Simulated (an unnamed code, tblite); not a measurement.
Species of one formula, C$_{3}$H$_{9}$CoN$_{6}$S$_{3}$⁻ (quartet), each relaxed with PBE-D4/def2-SVP in the unnamed code.

The xTB rows come from tblite. Correlated methods freeze 29 core orbitals; core or outer-core shells of Co are correlated, in sets that lack core-valence functions. Single mean-field runs in def2-TZVP are fitted with def2-universal-jkfit.

Run but left out: HF/STO-3G (A: ⟨S²⟩ 4.78, where a pure state has 3.75).

Other spin states weren't relaxed.

A: fac-[Co(NCS)3(NH3)3]- (C₃H₉CoN₆S₃⁻)

```xyz
22

C     0.3085    1.5741   -2.6087
C    -1.6295   -2.8436   -0.7714
C    -1.7167    1.4328    2.1091
Co   -0.5382    0.0725   -0.2312
N    -0.6607    1.1474   -2.0466
N    -0.0004   -0.9576    1.7005
N    -1.4559   -1.6612   -0.6659
N     0.7475    1.7926    0.3500
N    -1.9323    1.0689    0.9868
N     1.2423   -0.8743   -1.2254
S     1.7318    2.0810   -3.2506
S    -1.8509   -4.4535   -0.9090
S    -1.2762    1.8574    3.6304
H     0.8576   -1.5113    1.8175
H    -0.7840   -1.6247    1.7210
H    -0.1049   -0.3445    2.5281
H     1.0015    1.8959    1.3422
H     0.0697    2.5402    0.1509
H     1.5683    1.9822   -0.2449
H     0.7362   -1.5152   -1.8519
H     1.9199   -1.4465   -0.7058
H     1.7664   -0.2128   -1.8250
```

B: mer-[Co(NCS)3(NH3)3]- (C3H9CoN6S3⁻)

```xyz
22

C     2.774   -0.966    0.800
C    -2.667   -0.193    0.371
C     0.149    2.956   -1.832
Co    0.167    0.180   -0.244
N     2.147   -0.127    0.213
N    -2.115   -0.138   -0.691
N     0.184    1.935   -1.203
N    -0.192   -1.699    0.890
N    -0.186    1.218    1.621
N     0.264   -0.752   -2.180
S     3.541   -2.156    1.618
S    -3.294   -0.298    1.890
S     0.109    4.343   -2.685
H     0.648   -2.028    1.394
H    -0.503   -2.472    0.287
H    -0.958   -1.558    1.572
H     0.584    1.103    2.291
H    -1.079    0.965    2.083
H    -0.232    2.213    1.368
H    -0.739   -0.849   -2.394
H     0.747   -1.641   -2.361
H     0.653   -0.037   -2.806
```

Task: Estimate their order by electronic energy at PBE-QIDH/def2-TZVP, counted from the lowest.

Result: B (0.0) < A (4.0), in kcal/mol.

Task: Do the other levels pick the same lowest one?

Result: All that were run do. Energies above each level's lowest (kcal/mol):

```json
{"level": "GFN1-xTB", "A": "0.9", "B": "0.0"}
{"level": "GFN2-xTB", "A": "1.2", "B": "0.0"}
{"level": "HF/def2-TZVP", "A": "4.5", "B": "0.0"}
{"level": "PBE-D4/def2-SVP", "A": "4.2", "B": "0.0"}
{"level": "PBE-D4/def2-TZVP", "A": "4.7", "B": "0.0"}
{"level": "r2SCAN-D4/def2-TZVP", "A": "3.7", "B": "0.0"}
{"level": "PBE0-D4/def2-SVP", "A": "4.1", "B": "0.0"}
{"level": "PBE0-D4/def2-TZVP", "A": "4.2", "B": "0.0"}
{"level": "PBE-QIDH/def2-TZVP", "A": "4.0", "B": "0.0"}
{"level": "RPA@PBE/def2-TZVP", "A": "3.2", "B": "0.0"}
{"level": "MP2/def2-TZVP", "A": "3.4", "B": "0.0"}
```
Point groups (tolerance 0.1 Å): A not assigned, B not assigned. A and B have the same bonds, so they are conformers or stereoisomers.

Time and hardware: timed runs behind this (inputs of 22 atoms), wall time on AMD EPYC 7R13: PBE-D4/def2-SVP single point in the unnamed code (2 runs), 4 to 8.5 s each on one NVIDIA H100 GPU, with 2 threads; PBE0-D4/def2-SVP single point in the unnamed code (2 runs), 4.6 to 9 s each on one NVIDIA H100 GPU, with 2 threads; MP2/def2-TZVP single point in the unnamed code (2 runs), 8 s each on one NVIDIA H100 GPU, with 2 threads; PBE-D4/def2-TZVP single point in the unnamed code (2 runs), 5.5 to 13 s each on one NVIDIA H100 GPU, with 2 threads; r2SCAN-D4/def2-TZVP single point in the unnamed code (2 runs), 8 to 13 s each on one NVIDIA H100 GPU, with 2 threads. The times give a sense of scale, and aren't a controlled comparison. The hosts and some GPUs were shared, so the times are rough. The unnamed code was a development build.
